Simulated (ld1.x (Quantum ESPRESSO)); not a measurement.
## Which setting gave this result? (thorium (Th), TM)

Base potential:

thorium, norm-conserving Troullier–Martins (Kleinman–Bylander form), made with ld1.x (Quantum ESPRESSO) 7.5 (PBE, fully relativistic). Core [Xe] 4f14 5d10 6s2, reference 5f0 6p6 6d2 7s0 7p0 (charge +2). Waves: 7s (bound, empty): rc 2.65 bohr; 6p (bound): rc 2.10 bohr; 5f (bound, empty): rc 1.65 bohr; 6d (bound): rc 4.05 bohr. Local part: the d channel. Core correction: a·sin(br)/r model core inside 1.05 bohr.

Open shells are filled in proportion to 2j + 1 (rel_dist='average').

Cutoffs, loose and tight: the cutoffs (Ry, on a coarse ladder) from which the occupation-weighted sum of valence levels, in a spherical-Bessel basis at the reference potential, stays within 10 and 1 mRy of its value at 400 Ry. They do not see the model core or the augmentation charge, which bear on the density cutoff. Test errors are all-electron minus pseudo excitation energies from the reference, over the configurations 5f0 6p6 6d2 7s2 7p0; 5f0 6p6 6d2 7s1 7p0; 5f0 6p6 6d1 7s0 7p0; 5f1 6p6 6d1 7s2 7p0; 5f0 6p6 6d2 7s1 7p1; 5f1 6p6 6d1 7s1 7p0; 5f0 6p6 6d2 7s0 7p1; variants that change the core or the reference have their own tests.

Only the scale of all radii but the core radius (base = 1) is moved (1 further runs of the sweep failed or gave no value and are left out):

| scale of all radii but the core radius (base = 1) | cutoff, loose | cutoff, tight | bound ghosts | largest test error (meV) |
| --- | --- | --- | --- | --- |
| 0.83 | 45 Ry | 70 Ry | s | +84 over the solved tests; 5 of 7 tests not solved or not reliable |
| 0.95 | 40 Ry | 50 Ry | s | -16834 over the solved tests; 4 of 7 tests not solved or not reliable |
| 1.03 | 35 Ry | 45 Ry | s | +79 over the solved tests; 5 of 7 tests not solved or not reliable |
| 1.12 | 25 Ry | 40 Ry | s | +66 over the solved tests; 4 of 7 tests not solved or not reliable |
| 1.18 | 21 Ry | 35 Ry | s | +62 over the solved tests; 3 of 7 tests not solved or not reliable |
| 1.25 | 18 Ry | 30 Ry | s | +78 over the solved tests; 4 of 7 tests not solved or not reliable |
| 1.32 | 15 Ry | 25 Ry | s | +112 over the solved tests; 5 of 7 tests not solved or not reliable |
| 1.38 | 15 Ry | 18 Ry | s | +176 over the solved tests; 5 of 7 tests not solved or not reliable |

Q: One more run gave cutoff, loose: 40 Ry; cutoff, tight: 55 Ry; bound ghosts: s; largest test error (meV): +94 over the solved tests; 5 of 7 tests not solved or not reliable. Which value of the scale of all radii but the core radius (base = 1) was used?

A: 0.91. The tight cutoff moves one way along this sweep, from 70 Ry at 0.83 to 18 Ry at 1.38, which places the run between 0.83 and 0.95.

Time and hardware: 10 timed runs behind this took 4.6 to 11 s of wall time each (median 5.5 s), on one thread (processor not recorded).
